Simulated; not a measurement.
Reactions of CH$_{6}$BClGeO, SMILES `OC[B](Cl)[GeH3]`.

Program: an electronic-structure code. Geometries: PBE0-D4/def2-TZVP. ΔE: electronic, gas phase. CCSD(T)/CBS is the MP2 limit (def2-TZVPP, def2-QZVPP) plus CCSD(T) − MP2 in def2-TZVPP, frozen cores. This one scheme is used for every species. DFT in def2-TZVPP. B3LYP here is the variant with VWN-RPA as its local correlation; programs differ in this. For Ge, Se outer-core shells are correlated without core-valence functions, which leaves a few kJ/mol of doubt a bond. Scalar relativity is left out up to krypton. One conformer a species, not always the lowest.

| reaction | CCSD(T)/CBS(def2) (kJ/mol) |
| --- | --- |
| `OC[B](Cl)[GeH3]` + `BSC=C` → `B[S][GeH3]` + `C=CB(Cl)CO` | -101 |
| `OC[B](Cl)[GeH3]` + `C=C[Se][GeH3]` → `[GeH3][Se][GeH3]` + `C=CB(Cl)CO` | ? |
| `OC[B](Cl)[GeH3]` + `F[SiH2]Cl` → `Cl[B](Cl)[GeH3]` + `OC[SiH2]F` | 33 |
| `OC[B](Cl)[GeH3]` + `O[Si](F)(Cl)Cl` → `F[Si](Cl)(Cl)[O][GeH3]` + `OCBCl` | -56 |
| `OC[B](Cl)[GeH3]` + CH₄ → `C[B](Cl)[GeH3]` + CH₃OH | -1 |
| `OC[B](Cl)[GeH3]` + `CC(O)CF` → `F[B](Cl)[GeH3]` + `CC(O)CCO` | -194 |
| `OC[B](Cl)[GeH3]` + `C=CC(=O)O` → `C=CB(Cl)CO` + `O=[C](O)[GeH3]` | ? |
| `OC[B](Cl)[GeH3]` → `O[B]([GeH3])CCl` | ? |
| `OC[B](Cl)[GeH3]` + H–F → `F[B](Cl)[GeH3]` + CH₃OH | -132 |

(1) Fill in the missing values. (Best estimate.)

Largest T1 diagnostic: 0.015, for `C=CC(=O)O`.

Results:

(1) The program gave: `OC[B](Cl)[GeH3]` + `C=C[Se][GeH3]` → `[GeH3][Se][GeH3]` + `C=CB(Cl)CO`: -131.0 kJ/mol; `OC[B](Cl)[GeH3]` + `C=CC(=O)O` → `C=CB(Cl)CO` + `O=[C](O)[GeH3]`: -11.6 kJ/mol; `OC[B](Cl)[GeH3]` → `O[B]([GeH3])CCl`: -77.1 kJ/mol.

Wall times of runs on species here (2 to 16 atoms): PBE0-D4/def2-TZVPP single point (22 runs), 0.15 to 11 s each on 2 to 4 threads, plus one NVIDIA H100 GPU for 2 of the runs; PBE0-D4/def2-TZVP vibrational analysis (18 runs), 1.2 s to 3.2 min each on 2 to 4 threads, plus one NVIDIA H100 GPU for one of the runs. They ran on various AMD EPYC and Arm Neoverse processors (where recorded). Some hosts and some GPUs were shared, so the times are rough. The program was a development build.
